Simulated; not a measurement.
The numbers below are computed, except where a source is named.
All-electron atom: Lv in [Rn] 5f14 6d10 7s2 7p4 (a chosen configuration; the ground configuration is not known).

Code: a radial shooting solver on a logarithmic mesh with Libxc functionals. Model: Dirac Kohn-Sham, PBEsol, spin-unpolarised, spherical densities, finite nucleus; open shells are shared between the two j in proportion to 2j + 1; Fermi nuclear charge, rms radius 6.12 fm (estimated from 0.836 A^(1/3) + 0.57 fm).

Energy parts (Ry):
part                        energy
total                 -104454.8498
kinetic                155752.2895
electron-nucleus      -295403.4505
Hartree                 36686.2840
exchange-correlation    -1489.9728

Orbitals (lengths in bohr, moments of r in powers of bohr; r(max) is where P^2 peaks; r(90%) holds 90 % of the orbital's charge):
1s1/2: occ. 2; eigenvalue (Ry) -15502.02; <r> 0.009157; r(90%) 0.0176; r(max) 0.004765; small-component weight 2.25e-01
2s1/2: occ. 2; eigenvalue (Ry) -3207.219; <r> 0.03749; r(90%) 0.0610; r(max) 0.03224; small-component weight 5.62e-02
2p1/2: occ. 2; eigenvalue (Ry) -3139.322; <r> 0.02865; r(90%) 0.0509; r(max) 0.02033; small-component weight 5.73e-02
2p3/2: occ. 4; eigenvalue (Ry) -2160.970; <r> 0.04281; r(90%) 0.0699; r(max) 0.03314; small-component weight 4.19e-02
3s1/2: occ. 2; eigenvalue (Ry) -867.0580; <r> 0.1001; r(90%) 0.150; r(max) 0.09353; small-component weight 1.98e-02
3p1/2: occ. 2; eigenvalue (Ry) -830.9210; <r> 0.09194; r(90%) 0.141; r(max) 0.08447; small-component weight 2.00e-02
3p3/2: occ. 4; eigenvalue (Ry) -592.8796; <r> 0.1172; r(90%) 0.176; r(max) 0.1092; small-component weight 1.54e-02
3d3/2: occ. 4; eigenvalue (Ry) -533.4120; <r> 0.09964; r(90%) 0.155; r(max) 0.08220; small-component weight 1.53e-02
3d5/2: occ. 6; eigenvalue (Ry) -494.7235; <r> 0.1063; r(90%) 0.164; r(max) 0.08809; small-component weight 1.44e-02
4s1/2: occ. 2; eigenvalue (Ry) -252.5771; <r> 0.2148; r(90%) 0.309; r(max) 0.2075; small-component weight 7.80e-03
4p1/2: occ. 2; eigenvalue (Ry) -234.2000; <r> 0.2096; r(90%) 0.305; r(max) 0.2013; small-component weight 7.76e-03
4p3/2: occ. 4; eigenvalue (Ry) -165.5601; <r> 0.2553; r(90%) 0.368; r(max) 0.2461; small-component weight 5.99e-03
4d3/2: occ. 4; eigenvalue (Ry) -136.3947; <r> 0.2462; r(90%) 0.363; r(max) 0.2320; small-component weight 5.75e-03
4d5/2: occ. 6; eigenvalue (Ry) -125.7782; <r> 0.2580; r(90%) 0.379; r(max) 0.2432; small-component weight 5.40e-03
4f5/2: occ. 6; eigenvalue (Ry) -87.60631; <r> 0.2369; r(90%) 0.360; r(max) 0.1976; small-component weight 5.05e-03
4f7/2: occ. 8; eigenvalue (Ry) -84.44560; <r> 0.2423; r(90%) 0.367; r(max) 0.2024; small-component weight 4.90e-03
5s1/2: occ. 2; eigenvalue (Ry) -68.29612; <r> 0.4224; r(90%) 0.595; r(max) 0.4116; small-component weight 3.02e-03
5p1/2: occ. 2; eigenvalue (Ry) -59.81618; <r> 0.4270; r(90%) 0.606; r(max) 0.4134; small-component weight 2.93e-03
5p3/2: occ. 4; eigenvalue (Ry) -39.61546; <r> 0.5147; r(90%) 0.728; r(max) 0.4963; small-component weight 2.20e-03
5d3/2: occ. 4; eigenvalue (Ry) -27.11951; <r> 0.5397; r(90%) 0.776; r(max) 0.5098; small-component weight 1.95e-03
5d5/2: occ. 6; eigenvalue (Ry) -24.33935; <r> 0.5647; r(90%) 0.811; r(max) 0.5323; small-component weight 1.81e-03
6s1/2: occ. 2; eigenvalue (Ry) -13.84742; <r> 0.8446; r(90%) 1.18; r(max) 0.8033; small-component weight 9.58e-04
6p1/2: occ. 2; eigenvalue (Ry) -10.60448; <r> 0.8904; r(90%) 1.26; r(max) 0.8356; small-component weight 8.64e-04
5f5/2: occ. 6; eigenvalue (Ry) -9.41980; <r> 0.6347; r(90%) 0.947; r(max) 0.5620; small-component weight 1.38e-03
5f7/2: occ. 8; eigenvalue (Ry) -8.79266; <r> 0.6496; r(90%) 0.970; r(max) 0.5738; small-component weight 1.33e-03
6p3/2: occ. 4; eigenvalue (Ry) -5.98979; <r> 1.108; r(90%) 1.57; r(max) 1.023; small-component weight 5.74e-04
6d3/2: occ. 4; eigenvalue (Ry) -2.13988; <r> 1.360; r(90%) 1.99; r(max) 1.182; small-component weight 3.78e-04
6d5/2: occ. 6; eigenvalue (Ry) -1.72932; <r> 1.454; r(90%) 2.14; r(max) 1.249; small-component weight 3.31e-04
7s1/2: occ. 2; eigenvalue (Ry) -1.54407; <r> 1.971; r(90%) 2.83; r(max) 1.749; small-component weight 1.83e-04
7p1/2: occ. 1.33333; eigenvalue (Ry) -0.77330; <r> 2.341; r(90%) 3.45; r(max) 1.982; small-component weight 1.26e-04
7p3/2: occ. 2.66667; eigenvalue (Ry) -0.29997; <r> 3.342; r(90%) 5.03; r(max) 2.712; small-component weight 5.72e-05

The highest occupied level is 7p3/2 at -4.081 eV. The electron density at the nucleus is 5.044e+07 e/bohr^3. Summed over all electrons, <r^2> = 97.70 bohr^2, which gives a Langevin (diamagnetic) susceptibility term of -77.4 x 10^-6 cm^3/mol.

Run time: the calculation behind this took 0.34 s of wall time on one thread (processor not recorded).
